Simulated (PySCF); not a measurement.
**Radial density of Rn⁺ (radon, charge +1)**

HSE06, [Xe] 4f14 5d10 6s2 6p4 6d1, one real determinant (an excited configuration). Computed with PySCF 2.14 in aug-cc-pVTZ-PP with ECP60MDF (6s5p4d2f, 55 functions), with a scalar-relativistic core potential. This is the valence pseudo-density: the core potential removes the inner electrons and smooths the orbitals near the nucleus.

```json
{"r (bohr)": "0.00274", "4πr²ρ (e/bohr)": "1.479e-05", "4πr²(ρα − ρβ)": "0.0000"}
{"r (bohr)": "0.00461", "4πr²ρ (e/bohr)": "4.045e-05", "4πr²(ρα − ρβ)": "0.0000"}
{"r (bohr)": "0.00776", "4πr²ρ (e/bohr)": "0.0001044", "4πr²(ρα − ρβ)": "0.0000"}
{"r (bohr)": "0.0131", "4πr²ρ (e/bohr)": "0.0002348", "4πr²(ρα − ρβ)": "0.0000"}
{"r (bohr)": "0.0220", "4πr²ρ (e/bohr)": "0.0004173", "4πr²(ρα − ρβ)": "0.0000"}
{"r (bohr)": "0.0369", "4πr²ρ (e/bohr)": "0.0006047", "4πr²(ρα − ρβ)": "0.0000"}
{"r (bohr)": "0.0621", "4πr²ρ (e/bohr)": "0.0007110", "4πr²(ρα − ρβ)": "0.0000"}
{"r (bohr)": "0.104", "4πr²ρ (e/bohr)": "0.001926", "4πr²(ρα − ρβ)": "0.0000"}
{"r (bohr)": "0.176", "4πr²ρ (e/bohr)": "0.01719", "4πr²(ρα − ρβ)": "0.0004"}
{"r (bohr)": "0.296", "4πr²ρ (e/bohr)": "0.3263", "4πr²(ρα − ρβ)": "0.0066"}
{"r (bohr)": "0.497", "4πr²ρ (e/bohr)": "7.476", "4πr²(ρα − ρβ)": "0.1454"}
{"r (bohr)": "0.836", "4πr²ρ (e/bohr)": "25.35", "4πr²(ρα − ρβ)": "0.1810"}
{"r (bohr)": "1.41", "4πr²ρ (e/bohr)": "9.391", "4πr²(ρα − ρβ)": "0.5363"}
{"r (bohr)": "2.37", "4πr²ρ (e/bohr)": "3.231", "4πr²(ρα − ρβ)": "1.2847"}
{"r (bohr)": "3.98", "4πr²ρ (e/bohr)": "0.5316", "4πr²(ρα − ρβ)": "0.3911"}
{"r (bohr)": "6.69", "4πr²ρ (e/bohr)": "0.03031", "4πr²(ρα − ρβ)": "0.0295"}
```

⟨L²⟩ = 8.02 against 12 for a pure F term, so this real determinant mixes terms. Energies and moments cover only the electrons outside the core potential. Spin-orbit coupling is strong in this species (close to jj coupling), so the high-spin LS determinant is a model state, not a physical level. The outer electron is Rydberg-like, and this basis confines it to a smaller radius and binds it less than a complete one would.
